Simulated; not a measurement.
## Which method gave which barrier?

Saddle point of C$_{2}$H$_{6}$F$_{3}$SiZn, doublet (C₂H₆Zn ([CH3][Zn][CH3]) + SiF₃ ([F][Si]([F])[F]) → SiHF₃ ([F][SiH]([F])[F]) + C₂H₅Zn ([CH2][Zn][CH3]); bonds formed: H1–Si5; bonds broken: H1–C2), PBE0-D4/def2-TZVP structure:

| atom | x (Å) | y (Å) | z (Å) |
| --- | --- | --- | --- |
| H1 | 0.6813 | -0.3028 | 1.1366 |
| C2 | -0.1653 | -1.3202 | 0.4871 |
| Zn3 | -0.9234 | -0.4728 | -1.0706 |
| C4 | -1.6671 | 0.4077 | -2.6245 |
| Si5 | 1.6693 | 0.6382 | 2.0496 |
| F6 | 3.1675 | 0.1240 | 2.0215 |
| F7 | 1.2149 | 0.6643 | 3.5666 |
| F8 | 1.6827 | 2.1401 | 1.5421 |
| H9 | 0.5989 | -2.0897 | 0.3640 |
| H10 | -0.8044 | -1.5472 | 1.3420 |
| H11 | -2.7048 | 0.7016 | -2.4470 |
| H12 | -1.1003 | 1.3091 | -2.8720 |
| H13 | -1.6491 | -0.2523 | -3.4954 |

Computed with an electronic-structure code (basis: def2-TZVPP, with def2-QZVPP for the basis limit); correlated methods freeze the cores; orbitals are unrestricted. The 3s and 3p shells of Cu and Zn are frozen; filled d shells are correlated. Extrapolation: Hartree–Fock as exp(−7.88 √X), correlation as X^−2.97. Four methods, as single points on the PBE0-D4 structures, gave these electronic barriers from the start structure: 10.57, 13.18, 15.13, 19.29 kcal/mol.

Problem. The methods were, in alphabetical order, CCSD(T), HF, PBE0-D4, SPW92. Which gave which? (Judge from chemistry; the calculation decides.)

Solution. Computed: SPW92 10.57; PBE0-D4 13.18; CCSD(T) 15.13; HF 19.29 kcal/mol. For comparison, CCSD(T) at an estimated basis limit (MP2 extrapolated from triple and quadruple zeta, plus CCSD(T) − MP2 in triple zeta) gives 14.84 kcal/mol.

T1 diagnostic: at most 0.015. ⟨S²⟩ of the unrestricted Hartree–Fock references: 0.75 to 0.78 (a pure state has 0.75).

Radical steps of this kind take place in plasma deposition and etching.

Labels in which every atom is bracketed show which atoms are joined, not bond orders.

For scale, one of the runs: CCSD(T)/def2-TZVPP, 345 basis functions, launched by `dft run in.yaml --threads 4 --pin off --events-out ev --progress --plain --max-ram 66560MiB --backend cuda --devices 0, --max-vram 37GiB`. Hardware: 4 CPU threads of an AMD EPYC 7R13 and a share of one NVIDIA H100, shared host. Wall time 56 s; peak host memory 0.93 GiB.
